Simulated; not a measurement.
Input:
A basis named .json is the Basis Set Exchange file of that set.

Input:
```yaml
crystal:
  periodic: [false, false, false]
  atoms:
    - {symbol: Si, position_ang: [0.11510909, 0.00000000, -1.55811833]}
    - {symbol: C, position_ang: [-0.53717574, 0.00000000, 0.00000000]}
    - {symbol: Si, position_ang: [0.11510909, 0.00000000, 1.55811833]}
basis:
  gaussian:
    orbitals: aug-cc-pV_D+d_Z.json
magnetization: {spin_polarized: false}
correlation: {method: ccsd_t, electrons: outside_noble_gas}
output: {forces: true}
```

### Question
Predict the final energy.

### Answer
-615.96752 Eh (CCSD(T)/aug-cc-pV(D+d)Z). The basis has 87 functions.
